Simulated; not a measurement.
An input meant for cis-OsH2(PH3)4 (P₄OsH₁₄) (charge 0, singlet).

```yaml
crystal:
  periodic: [false, false, false]
  atoms:
    - {symbol: Os, position_ang: [0.326468, -0.002305, 0.348605]}
    - {symbol: H, position_ang: [0.375659, 0.026132, 2.025725]}
    - {symbol: P, position_ang: [0.568329, -0.049503, -1.978276]}
    - {symbol: H, position_ang: [1.305545, 0.984142, -2.662359]}
    - {symbol: H, position_ang: [-0.543466, -0.035151, -2.903568]}
    - {symbol: H, position_ang: [1.247303, -1.145076, -2.625307]}
    - {symbol: H, position_ang: [1.996831, -0.042675, 0.504696]}
    - {symbol: P, position_ang: [-2.010704, 0.059601, 0.442043]}
    - {symbol: H, position_ang: [-2.692226, 1.152880, 1.090216]}
    - {symbol: H, position_ang: [-2.747475, -0.976501, 1.122876]}
    - {symbol: H, position_ang: [-2.863255, 0.063817, -0.726552]}
    - {symbol: P, position_ang: [0.620770, 2.275295, 0.559413]}
    - {symbol: H, position_ang: [-0.465052, 3.148615, 0.928020]}
    - {symbol: H, position_ang: [1.096611, 3.081963, -0.536217]}
    - {symbol: H, position_ang: [1.554254, 2.755958, 1.533196]}
    - {symbol: P, position_ang: [0.504253, -2.283200, 0.638965]}
    - {symbol: H, position_ang: [-0.625467, -3.087805, 1.031367]}
    - {symbol: H, position_ang: [1.408935, -2.776553, 1.633361]}
    - {symbol: H, position_ang: [0.942686, -3.149643, -0.426195]}
basis:
  gaussian: {orbitals: def2-SVP, fitting: {mean_field: def2-universal-jkfit}}
magnetization: {spin_polarized: true, initial_magnetization: 6}
hamiltonian: {xc: {name: LC-wPBE}}
scf: {omitted_lower_state_checks: [starts]}
output: {forces: true}
```

```sh
$ dft run in.yaml --threads 4 --pin off --events-out ev --progress --plain --max-ram 8704MiB
```

Output, abridged:

```
Functional definition: LC-wPBE
991 factors; integrals over basis functions are off by at most 3.5e-1 eV
991 factors; integrals over basis functions are off by at most 1.6e-6 eV
mean field evaluation 1: about -39811.1352 eV, gradient 1.9e1 eV
mean field evaluation 2: about -39812.0269 eV, gradient 2.3e1 eV
mean field evaluation 4: about -39814.6587 eV, gradient 3.2e0 eV
mean field evaluation 8: about -39814.8532 eV, gradient 4.2e-1 eV
mean field evaluation 16: about -39814.8746 eV, gradient 6.3e-3 eV
mean field evaluation 32: about -39814.9131 eV, gradient 3.3e-2 eV
mean field -39814.91332669 eV, -1463.1710772384 hartree, gradient 6.8e-7 eV, S^2 12.026040; 1 other end points of the search recorded, 0 dependent functions left out
reference -39814.91332671 eV, -1463.1710772390 hartree; 48, 42 occupied and 126, 132 virtual orbitals, 991 factors
Total energy: -39814.91332671 eV, -1463.1710772390 hartree
Atom 0 at     0.326468    -0.002305     0.348605 Å, force     0.081661    -0.380225     0.101749 eV/Å
Atom 1 at     0.375659     0.026132     2.025725 Å, force     0.037342     0.051544     2.236188 eV/Å
Atom 2 at     0.568329    -0.049503    -1.978276 Å, force    -0.026244    -0.845607    -5.075765 eV/Å
Atom 3 at     1.305545     0.984142    -2.662359 Å, force     0.542295     0.550752    -0.566628 eV/Å
Atom 4 at    -0.543466    -0.035151    -2.903568 Å, force     0.271691     0.034461     0.260920 eV/Å
Atom 5 at     1.247303    -1.145076    -2.625307 Å, force    -0.165772     0.432500     0.514174 eV/Å
Atom 6 at     1.996831    -0.042675     0.504696 Å, force     2.227047    -0.043320     0.181173 eV/Å
Atom 7 at    -2.010704     0.059601     0.442043 Å, force    -5.105046    -0.620177    -0.310886 eV/Å
Atom 8 at    -2.692226     1.152880     1.090216 Å, force    -0.565504     0.587540     0.475863 eV/Å
Atom 9 at    -2.747475    -0.976501     1.122876 Å, force     0.541552     0.400581    -0.150313 eV/Å
Atom 10 at    -2.863255     0.063817    -0.726552 Å, force     0.242652     0.035226     0.285249 eV/Å
Atom 11 at     0.620770     2.275295     0.559413 Å, force     0.996695     5.290986     0.819954 eV/Å
Atom 12 at    -0.465052     3.148615     0.928020 Å, force     0.234328    -0.081376    -0.069451 eV/Å
Atom 13 at     1.096611     3.081963    -0.536217 Å, force    -0.088132    -0.067453     0.233221 eV/Å
Atom 14 at     1.554254     2.755958     1.533196 Å, force    -0.220288    -0.282605    -0.221775 eV/Å
Atom 15 at     0.504253    -2.283200     0.638965 Å, force     0.495975    -5.363215     0.760468 eV/Å
Atom 16 at    -0.625467    -3.087805     1.031367 Å, force     0.244147     0.323840    -0.155363 eV/Å
Atom 17 at     1.408935    -2.776553     1.633361 Å, force     0.415304    -0.364176     0.461878 eV/Å
Atom 18 at     0.942686    -3.149643    -0.426195 Å, force    -0.159702     0.340725     0.219344 eV/Å
Dipole moment:    -0.415822     0.232018    -0.449782 e Å
Checks for a lower state left out: starts
```

(1) What is wrong with this run?

Answers

(1) The spin is set far too high (6 unpaired electrons typed, 0 in the singlet as meant). The run converged. The result belongs to that input, not to the species as meant.

Cost: the calculation behind this (19 atoms in its input) took 22 s of wall time on 4 threads of Intel Xeon 6975P-C. The host was shared, and the program was a development build.
